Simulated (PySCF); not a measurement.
Point groups of optimised structures. The calculation used PBE0/pcSseg-1 in PySCF (dipole) on a GFN2-xTB geometry, gas phase. The symmetry is that of the one conformer found, every atom within 0.08 Å of its image; none is proved a minimum here.

Problem. `[CH3:1][CH2:2][NH:3][CH2:4][CH3:5]` with C1–C2–N3–C4 178°, C2–N3–C4–C5 -178°: symmetry, top, dipole?

Solution. Cs; near-prolate asymmetric top; symmetry number 1; 2 operations, which sort the 16 atoms into 9 sets; dipole 0.92 D, in the bc plane, which is the mirror; A, B, C = 17641, 2131, 2005 MHz; heavy atoms equivalent by symmetry: C1/C5, C2/C4.

Problem. Point group, rotor type and polarity of `[CH3:1][O:2][CH2:3][P@@H:4](=[S:5])[c:6]1[cH:7][cH:8][s:9][cH:10]1` with C1–O2–C3–P4 179°, O2–C3–P4–S5 169°, C3–P4–C6–C7 58°?

Solution. C1; asymmetric top; symmetry number 1; this conformer is chiral (no improper operation); dipole 4.84 D.

Problem. Point group, rotor type and polarity of `CC(C)(C)N`?

Solution. Cs; asymmetric top; symmetry number 1; 2 operations, which sort the 16 atoms into 10 sets; dipole 1.20 D; A, B, C = 4633, 4608, 4508 MHz.

Problem. What symmetry has `[CH3:1][O:2][CH2:3][C:4]([CH3:5])([CH3:6])[CH3:7]` with C1–O2–C3–C4 180°, H–C1–O2–C3 -61° (nearest H)?

Solution. Cs; near-prolate asymmetric top; symmetry number 1; 2 operations, which sort the 21 atoms into 14 sets; dipole 1.17 D, in the ab plane, which is the mirror; A, B, C = 4257, 1539, 1526 MHz.

Problem. What symmetry has `[CH3:1][CH2:2][CH2:3][CH2:4][CH2:5][O:6][CH3:7]` with C1–C2–C3–C4 180°, C2–C3–C4–C5 180°, C3–C4–C5–O6 180°, C4–C5–O6–C7 180°, H–C7–O6–C5 -61° (nearest H)?

Solution. Cs; near-prolate asymmetric top; symmetry number 1; 2 operations, which sort the 21 atoms into 15 sets; dipole 1.17 D, in the ab plane, which is the mirror; heavy atoms equivalent by symmetry: none.

Timing: 5 timed runs behind this (PBE0/pcSseg-1 NMR shielding; inputs of 16 to 21 atoms) needed 13 s to 2.3 min of wall time each (median 28 s), on one thread (processor not recorded).
